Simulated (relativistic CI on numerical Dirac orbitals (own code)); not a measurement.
## Slater and spin-orbit integrals, Mc+

Method of calculation: Dirac-Coulomb-Breit CI, separate exchange-only KLI orbitals for each configuration, model QED (radiative potential, 1s self-energy scaled to tabulated hydrogen-like ionisation energies up to Z = 110 and extrapolated), valence Slater integrals scaled by 0.85, P86 correlation energy added to each configuration (own radial code, finite nucleus).

Slater integrals F^k, G^k are unscaled and averaged over j, outside the closed core [Rn] 5f14 6d10; ζ comes from projecting the Hamiltonian with its Breit term on Σ l·s of the shell.

- 7s2 7p2: F^2(7p,7p) = 35146, ζ(7p) = 35641 cm⁻¹; <r>(7p) = 2.962, <r^2>(7p) = 10.08 (bohr units).
- 7s2 7p 7d: ζ(7p) = 39140, F^2(7p,7d) = 15732, G^1(7p,7d) = 12773, G^3(7p,7d) = 8099.6, ζ(7d) = 324.6 cm⁻¹; <r>(7p) = 2.878, <r^2>(7p) = 9.528, <r>(7d) = 5.666, <r^2>(7d) = 36.42 (bohr units).
- 7s2 7p 8s: ζ(7p) = 38604, G^1(7p,8s) = 8942.4 cm⁻¹; <r>(7p) = 2.886, <r^2>(7p) = 9.592, <r>(8s) = 5.249, <r^2>(8s) = 30.62 (bohr units).

In this model ζ of a weakly bound d, f or g electron outside closed shells comes out too small, for d by up to a factor of two or three and at times with the wrong sign; that of an outer p electron is too small as well.

For a near-neutral ion this model can misplace configurations by up to about 10,000 cm⁻¹ (more where the count of f electrons changes) and terms by 10 to 25 % of their spread. Rates follow the energies as ν³ (E1, M1) or ν⁵ (E2), so they and the lifetimes can be off by large factors. The fine structure of a lone outer electron comes out too small, for d and f at times inverted, and misplaced configurations move strength between like terms.

Averages of the first 10 configurations, taken without configuration mixing, which lowers the lowest level and can move excited configurations by several eV; other configurations of the list can lie among them:

```
Configuration  Parity  States  Average energy above the lowest level (eV)
      7s2 7p2    even      15                                         8.3
    7s2 7p 7d     odd      60                                        17.6
    7s2 7p 8s     odd      12                                        15.2
       7s 7p3     odd      40                                        23.1
      7s2 7d2    even      45                                        28.3
    7s2 7p 8p    even      36                                        17.9
    7s2 7p 9s     odd      12                                        19.4
    7s2 7p 8d     odd      60                                        20.3
    7s2 7p 9p    even      36                                        20.5
      7s2 6f2    even      91                                        34.0
```

Cost: the run behind this took 5.6 s of wall time on one thread (processor not recorded).
